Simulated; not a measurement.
# Nudged elastic band run: Cl$_{3}$FH$_{4}$HfOSi

Input file:

```yaml
crystal:
  periodic: [false, false, false]
  atoms:
    - { symbol: Hf, position_ang: [0.000112, 0.081195, -0.031037] }
    - { symbol: F, position_ang: [0.205794, 0.013581, 1.889686] }
    - { symbol: Cl, position_ang: [2.297601, 0.059465, -0.56641] }
    - { symbol: Cl, position_ang: [-0.691694, 2.190793, -0.837226] }
    - { symbol: Cl, position_ang: [-0.689901, -1.755838, -1.402887] }
    - { symbol: O, position_ang: [-2.132731, -0.290373, 0.839912] }
    - { symbol: Si, position_ang: [-3.587115, -1.0248, 0.228537] }
    - { symbol: H, position_ang: [-3.448356, -2.513802, 0.232563] }
    - { symbol: H, position_ang: [-4.661542, -0.594552, 1.183665] }
    - { symbol: H, position_ang: [-3.80438, -0.467422, -1.136265] }
    - { symbol: H, position_ang: [-2.094787, -0.131047, 1.805061] }
basis:
  gaussian: { orbitals: def2-SVP }
hamiltonian:
  xc: pbe
neb:
  order_check: false
  images: 5
  f_tol: 0.03
  max_iterations: 60
  final_atoms:
    - { symbol: Hf, position_ang: [-0.16731905, 0.4305325, -0.16787082] }
    - { symbol: F, position_ang: [-0.61215794, 1.70479316, 1.21487138] }
    - { symbol: Cl, position_ang: [1.05726449, -1.44170137, 0.58930891] }
    - { symbol: Cl, position_ang: [1.49821142, 1.72835769, -1.2190446] }
    - { symbol: Cl, position_ang: [-1.52986474, -0.00498166, -2.08547118] }
    - { symbol: O, position_ang: [-2.08109772, -0.39942235, 0.88464761] }
    - { symbol: Si, position_ang: [-3.38838624, -1.4372953, 0.3925796] }
    - { symbol: H, position_ang: [-2.7653114, -2.6041372, -0.29602749] }
    - { symbol: H, position_ang: [-4.0617423, -1.83894152, 1.67220909] }
    - { symbol: H, position_ang: [-4.33679652, -0.68449967, -0.48483843] }
    - { symbol: H, position_ang: [-2.219799, 0.11449572, 1.70523495] }
  initial_path:
    images:
      - { positions_ang: [[0.000112, 0.081195, -0.031037], [0.205794, 0.013581, 1.889686], [2.297601, 0.059465, -0.56641], [-0.691694, 2.190793, -0.837226], [-0.689901, -1.755838, -1.402887], [-2.132731, -0.290373, 0.839912], [-3.587115, -1.0248, 0.228537], [-3.448356, -2.513802, 0.232563], [-4.661542, -0.594552, 1.183665], [-3.80438, -0.467422, -1.136265], [-2.094787, -0.131047, 1.805061]] }
      - { positions_ang: [[0.00210666, 0.04731591, -0.01674963], [0.13224253, 0.00920067, 2.04033642], [2.32833463, 0.02160981, -0.64617324], [-0.84458035, 2.14092328, -0.84359172], [-0.85857316, -1.86089274, -1.20854974], [-2.17165278, -0.1899179, 0.80614627], [-3.55583568, -0.98037825, 0.1722787], [-3.30025848, -2.41852707, 0.06634651], [-4.63945981, -0.72840088, 1.12636475], [-3.8572692, -0.39023125, -1.14325589], [-1.84205336, -0.08350158, 1.85244658]] }
      - { positions_ang: [[0.00410132, 0.01343683, -0.00246227], [0.05869107, 0.00482033, 2.19098685], [2.35906826, -0.01624538, -0.72593648], [-0.99746671, 2.09105356, -0.84995744], [-1.02724531, -1.96594748, -1.01421248], [-2.21057455, -0.0894628, 0.77238054], [-3.52455636, -0.9359565, 0.11602039], [-3.15216097, -2.32325214, -0.09986998], [-4.61737762, -0.86224977, 1.0690645], [-3.91015841, -0.31304049, -1.15024679], [-1.58931972, -0.03595615, 1.89983216]] }
      - { positions_ang: [[0.00609598, -0.02044226, 0.0118251], [-0.0148604, 0.00044, 2.34163727], [2.38980189, -0.05410057, -0.80569973], [-1.15035306, 2.04118384, -0.85632317], [-1.19591747, -2.07100222, -0.81987522], [-2.24949633, 0.0109923, 0.73861481], [-3.49327703, -0.89153476, 0.05976209], [-3.00406345, -2.22797721, -0.26608646], [-4.59529543, -0.99609865, 1.01176424], [-3.96304761, -0.23584974, -1.15723768], [-1.33658608, 0.01158927, 1.94721775]] }
      - { positions_ang: [[-0.05170903, 0.12988266, -0.04807354], [-0.21395958, 0.56855772, 1.96604864], [1.94562276, -0.51663417, -0.34069685], [-0.26749823, 1.93690846, -0.97723031], [-1.30723323, -1.3823287, -1.24174054], [-2.19336346, -0.12581259, 0.78729241], [-3.45831344, -1.07345494, 0.17070126], [-2.92447943, -2.35336388, -0.27606681], [-4.41744439, -1.27704627, 1.23191253], [-4.08763058, -0.38539971, -0.9331046], [-1.63099039, 0.04589142, 1.86655681]] }
      - { positions_ang: [[-0.10951404, 0.28020758, -0.10797218], [-0.41305876, 1.13667544, 1.59046001], [1.50144363, -0.97916777, 0.12430603], [0.61535659, 1.83263307, -1.09813746], [-1.41854899, -0.69365518, -1.66360586], [-2.13723059, -0.26261747, 0.83597001], [-3.42334984, -1.25537512, 0.28164043], [-2.84489541, -2.47875054, -0.28604715], [-4.23959335, -1.55799389, 1.45206081], [-4.21221355, -0.53494969, -0.70897151], [-1.9253947, 0.08019357, 1.78589588]] }
      - { positions_ang: [[-0.16731905, 0.4305325, -0.16787082], [-0.61215794, 1.70479316, 1.21487138], [1.05726449, -1.44170137, 0.58930891], [1.49821142, 1.72835769, -1.2190446], [-1.52986474, -0.00498166, -2.08547118], [-2.08109772, -0.39942235, 0.88464761], [-3.38838624, -1.4372953, 0.3925796], [-2.7653114, -2.6041372, -0.29602749], [-4.0617423, -1.83894152, 1.67220909], [-4.33679652, -0.68449967, -0.48483843], [-2.219799, 0.11449572, 1.70523495]] }
```

Command:

```bash
$ dft run input.yaml --threads 4 --pin off --max-ram 5120MiB --backend cpu --events-out ev --progress --plain --runs-dir out
```

Output, in part (warnings, iteration lines, the closing report on the highest movable image, with atoms numbered from 0):

```
NEB end point (image 0): max|allowed force component| = 2.649e-2 eV/Å (the criterion of neb.relax_end_points is 1.000e-2)
NEB end point (image 6): max|allowed force component| = 2.663e-2 eV/Å (the criterion of neb.relax_end_points is 1.000e-2)
NEB iter   1: max|band force component| = 1.009e1 eV/Å  barrier→ = 4.6248 eV  barrier← = 4.6249 eV  Δτ_max = 0.2000 Å  (215 SCF iters)
NEB iter   2: max|band force component| = 6.269e0 eV/Å  barrier→ = 3.0944 eV  barrier← = 3.0945 eV  Δτ_max = 0.2000 Å  (176 SCF iters)
NEB iter   3: max|band force component| = 3.019e0 eV/Å  barrier→ = 2.3967 eV  barrier← = 2.3967 eV  Δτ_max = 0.2000 Å  (181 SCF iters)
NEB iter   4: max|band force component| = 5.377e0 eV/Å  barrier→ = 1.7172 eV  barrier← = 1.7172 eV  Δτ_max = 0.1016 Å  (179 SCF iters)
NEB iter   5: max|band force component| = 2.351e0 eV/Å  barrier→ = 1.1975 eV  barrier← = 1.1976 eV  Δτ_max = 0.1982 Å  (172 SCF iters)
NEB iter   6: max|band force component| = 2.023e0 eV/Å  barrier→ = 0.8110 eV  barrier← = 0.8111 eV  Δτ_max = 0.1976 Å  (169 SCF iters)
NEB iter   7: max|band force component| = 1.667e0 eV/Å  barrier→ = 0.5931 eV  barrier← = 0.5932 eV  Δτ_max = 0.1975 Å  (167 SCF iters)
NEB iter   8: max|band force component| = 1.510e0 eV/Å  barrier→ = 0.4760 eV  barrier← = 0.4761 eV  Δτ_max = 0.2000 Å  (171 SCF iters)
NEB iter   9: max|band force component| = 1.407e0 eV/Å  barrier→ = 0.4017 eV  barrier← = 0.4017 eV  Δτ_max = 0.2000 Å  (174 SCF iters)
NEB iter  10: max|band force component| = 1.092e0 eV/Å  barrier→ = 0.3709 eV  barrier← = 0.3710 eV  Δτ_max = 0.1928 Å  (176 SCF iters)
NEB iter  11: max|band force component| = 8.024e-1 eV/Å  barrier→ = 0.2840 eV  barrier← = 0.2841 eV  Δτ_max = 0.1962 Å  (172 SCF iters)
NEB iter  12: max|band force component| = 3.004e-1 eV/Å  barrier→ = 0.1463 eV  barrier← = 0.1464 eV  CI = image 3  Δτ_max = 0.1937 Å  (165 SCF iters)
NEB iter  13: max|band force component| = 2.136e-1 eV/Å  barrier→ = 0.0828 eV  barrier← = 0.0828 eV  CI = image 3  Δτ_max = 0.1503 Å  (161 SCF iters)
NEB iter  14: max|band force component| = 1.959e-1 eV/Å  barrier→ = 0.0812 eV  barrier← = 0.0813 eV  CI = image 3  Δτ_max = 0.0559 Å  (161 SCF iters)
NEB iter  15: max|band force component| = 1.096e-1 eV/Å  barrier→ = 0.0723 eV  barrier← = 0.0724 eV  CI = image 3  Δτ_max = 0.0632 Å  (155 SCF iters)
NEB iter  16: max|band force component| = 7.138e-2 eV/Å  barrier→ = 0.0684 eV  barrier← = 0.0684 eV  CI = image 3  Δτ_max = 0.0334 Å  (156 SCF iters)
NEB iter  17: max|band force component| = 4.937e-2 eV/Å  barrier→ = 0.0683 eV  barrier← = 0.0684 eV  CI = image 3  Δτ_max = 0.0223 Å  (156 SCF iters)
NEB iter  18: max|band force component| = 3.814e-2 eV/Å  barrier→ = 0.0682 eV  barrier← = 0.0683 eV  CI = image 3  Δτ_max = 0.0213 Å  (157 SCF iters)
NEB iter  19: max|band force component| = 1.269e-2 eV/Å  barrier→ = 0.0682 eV  barrier← = 0.0683 eV  CI = image 3  Δτ_max = 0.0000 Å  (313 SCF iters)
Total energy: -51549.90997749 eV, -1894.4242498890 hartree
Atom 0 at    -0.117228     0.309970    -0.072515 Å, force    -0.006223     0.008828    -0.009645 eV/Å
Atom 1 at    -0.214697     0.897853     1.785979 Å, force     0.001749     0.001910     0.010890 eV/Å
Atom 2 at     1.848810    -0.975341     0.022869 Å, force     0.002278    -0.004763     0.003394 eV/Å
Atom 3 at     0.294229     2.403652    -1.064013 Å, force     0.001099    -0.003412    -0.001496 eV/Å
Atom 4 at    -1.259087    -0.772250    -1.923929 Å, force    -0.002221     0.002392    -0.000881 eV/Å
Atom 5 at    -2.063826    -0.406091     0.825520 Å, force     0.005770    -0.004214     0.002987 eV/Å
Atom 6 at    -3.479921    -1.286486     0.276804 Å, force     0.003652     0.002549     0.007602 eV/Å
Atom 7 at    -3.072986    -2.654532    -0.154979 Å, force    -0.000516     0.002134    -0.002038 eV/Å
Atom 8 at    -4.309896    -1.349007     1.527518 Å, force     0.000246     0.000083    -0.000469 eV/Å
Atom 9 at    -4.177079    -0.495992    -0.778241 Å, force    -0.000216    -0.003065    -0.000272 eV/Å
Atom 10 at    -2.055318    -0.104575     1.760586 Å, force    -0.005618    -0.002442    -0.010072 eV/Å
Dipole moment:    -0.922770    -0.330215     0.481994 e Å
```

The run converged. A vibrational analysis at the climbing image gives no mode beyond 40i cm⁻¹: the surface is too flat there to confirm a saddle point.

Final band:

| image | path coordinate (Å) | energy (kJ/mol) |
| --- | --- | --- |
| 0 | 0.00 | 0.0 |
| 1 | 0.89 | 2.3 |
| 2 | 1.77 | 5.7 |
| 3 | 2.66 | 6.6 |
| 4 | 3.46 | 5.1 |
| 5 | 4.26 | 1.8 |
| 6 | 5.06 | 0.0 |

The run took 5.4 min on 4 threads of Intel(R) Xeon(R) Platinum 8259CL CPU @ 2.50GHz (Skylake/Cascade Lake) (shared host), peak memory 0.31 GiB.
